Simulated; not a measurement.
A set of 12 reactions (group exchange), with CCSD(T)/CBS values in kJ/mol:

```csv
reaction,ΔE
`C=C(O)[SiH3]` + `C=C` → `C=CC(=C)O` + SiH₄,-13.5
`[CH3][GeH]([F])[SeH]` + BH₃ → `[BH2][GeH]([CH3])[F]` + H₂Se,75.2
`N=C(O)CBr` + `BC` → `BCCBr` + `N=CO`,15.8
`C[Te][GeH3]` + `C=CF` → `C=C(F)[Te]C` + GeH₄,94.4
`NB(Cl)OC=S` + `CC#CCF` → `NB(Cl)CF` + `CC#COC=S`,200.8
`N#C[SiH2]N[SiH3]` + `CF` → `N#C[SiH2]CF` + `N[SiH3]`,88.0
`C[CH2][Mg][O]C` + `[Cl][AlH][Cl]` → `C[CH2][Al]([Cl])[Cl]` + `C[O][MgH]`,-24.5
`CC[SiH](F)I` + `FCOCS` → `F[SiH](S)I` + `CCCOCF`,-74.4
`[BH2][GeH]1[O]C[O]1` + `C=C(O)F` → `B/C=C(/O)F` + `C1[O][GeH2][O]1`,-59.9
`C[CH2][Al]([SiH3])[Cl]` + `CCC=O` → `[SiH3][AlH][Cl]` + `CCCCC=O`,31.7
`[BH2][SnH2][CH3]` + `CCl` → `[BH2][SnH2][CH2]Cl` + CH₄,-13.1
`C[O][SnH]([NH2])[O]C` + CH₄ → `C[O][SnH]([CH3])[NH2]` + CH₃OH,43.1
```

Gas-phase electronic energies from the program, PBE0-D4/def2-TZVP geometries. CCSD(T)/CBS is the MP2 limit (def2-TZVPP, def2-QZVPP) plus CCSD(T) − MP2 in def2-TZVPP, frozen cores. This one scheme is used for every species. Functionals use def2-TZVPP. B3LYP here is the variant with VWN-RPA as its local correlation; programs differ in this. def2 core potentials past Kr. For Br, Ge, I, Mg, Se, Sn, Te outer-core shells are correlated without core-valence functions, which leaves a few kJ/mol of doubt a bond. Scalar relativity is left out up to krypton. Each species was taken in one conformer, which may not be the lowest. Close contacts that the SMILES don't draw, and that count in the energies: Cl···B 2.10 Å in `[BH2][SnH2][CH2]Cl`.

Give the mean, mean absolute and largest difference (level minus CCSD(T)/CBS, kJ/mol) for: PBE-D4, r2SCAN-D4, PBE0-D4, B3LYP-D4, B2PLYP, PBE0, HF/def2-TZVPP, MP2/def2-TZVPP, SCS-MP2/def2-TZVPP, CCSD/def2-TZVPP, HF/def2-QZVPP, HF/CBS(def2), MP2/CBS(def2), CCSD/CBS(def2). (Estimate.)

The calculation gave: 
| level | mean | mean absolute | largest |
| --- | --- | --- | --- |
| PBE-D4 | -6.1 | 7.5 | -18.1 |
| r2SCAN-D4 | -3.5 | 5.4 | -12.7 |
| PBE0-D4 | -3.9 | 5.3 | -9.9 |
| B3LYP-D4 | -1.2 | 3.5 | -8.1 |
| B2PLYP | -0.2 | 3.0 | -8.1 |
| PBE0 | -3.6 | 5.4 | -10.4 |
| HF/def2-TZVPP | 6.6 | 10.8 | 56.5 |
| MP2/def2-TZVPP | -0.6 | 3.8 | 9.3 |
| SCS-MP2/def2-TZVPP | 0.6 | 3.1 | 7.6 |
| CCSD/def2-TZVPP | 0.4 | 2.7 | 14.5 |
| HF/def2-QZVPP | 6.8 | 11.0 | 57.0 |
| HF/CBS(def2) | 6.8 | 11.1 | 57.1 |
| MP2/CBS(def2) | 0.4 | 3.7 | 10.0 |
| CCSD/CBS(def2) | 1.3 | 2.0 | 10.1 |

The largest T1 diagnostic in the set is 0.016, for `CC#COC=S` (customary mark 0.02).

CCSD(T)/CBS is a level of theory with its own doubt, and the functionals carry their triple-zeta basis error, so these figures describe this set and don't rank the functionals.

Wall times of runs on species here (3 to 16 atoms): PBE-D4/def2-TZVPP single point (47 runs), 0.3 to 15 s each on 2 to 4 threads, plus one NVIDIA H100 GPU for 4 of the runs; r2SCAN-D4/def2-TZVPP single point (47 runs), 0.6 to 20 s each on 2 to 4 threads, plus one NVIDIA H100 GPU for 4 of the runs; MP2/def2-QZVPP single point (34 runs), 2.8 to 76 s each on 2 to 4 threads, plus one NVIDIA H100 GPU for 6 of the runs; PBE0-D4/def2-TZVP vibrational analysis (34 runs), 1.7 s to 5.3 min each on 2 to 4 threads. They ran on various AMD EPYC, Arm Neoverse and Intel Xeon processors (where recorded). Some hosts and some GPUs were shared, and the program was a development build.
